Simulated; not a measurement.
All-electron atom: the einsteinium ion Es2+ in [Rn] 5f11. Method: Dirac Kohn-Sham, Slater X-alpha with alpha = 0.667, spin-unpolarised, spherical densities, point nucleus; open shells fill j = l - 1/2 first; computed with a radial shooting solver on a logarithmic mesh with Libxc functionals.

Radial electron density D(r) = 4 pi r^2 rho(r):

```
   r/bohr * D(r) (the largest magnitude, 195, reaches the edge; | marks zero)
0.0005861 |    *
0.0006823 |     *
0.0007879 |      *
0.0009173 |        *
 0.001059 |          *
 0.001233 |            *
 0.001424 |              *
 0.001645 |                *
 0.001915 |                   *
 0.002211 |                      *
 0.002575 |                          *
 0.002973 |                             *
 0.003461 |                                 *
 0.003998 |                                    *
 0.004617 |                                       *
 0.005375 |                                          *
 0.006207 |                                            *
 0.007226 |                                            *
 0.008345 |                                            *
 0.009715 |                                           *
  0.01122 |                                         *
  0.01296 |                                        *
  0.01508 |                                      *
  0.01742 |                                      *
  0.02028 |                                        *
  0.02342 |                                            *
  0.02727 |                                                *
  0.03149 |                                                    *
  0.03637 |                                                      *
  0.04234 |                                                     *
  0.04889 |                                                  *
  0.05692 |                                              *
  0.06574 |                                            *
  0.07653 |                                              *
  0.08838 |                                                  *
   0.1021 |                                                     *
   0.1188 |                                                    *
   0.1372 |                                             *
   0.1598 |                                     *
   0.1845 |                                  *
   0.2148 |                                    *
   0.2481 |                                       *
   0.2865 |                                      *
   0.3335 |                              *
   0.3852 |                      *
   0.4484 |               *
   0.5178 |             *
   0.6029 |             *
   0.6962 |            *
   0.8041 |          *
   0.9361 |       *
    1.081 |     *
    1.258 |    *
    1.453 |   *
    1.692 | *
    1.954 |*
    2.257 |*
    2.627 *
    3.034 *
    3.532 *
    4.079 *
    4.749 *
    5.484 *
```

D(r) has 4 maxima, at r = 0.00758, 0.0379, 0.106, 0.258 bohr, and minima at 0.0162, 0.0663, 0.186 bohr, inside which lie 2.11, 10.78, 30.22 electrons.

Timing: the calculation behind this needed 0.17 s on one thread (processor not recorded).
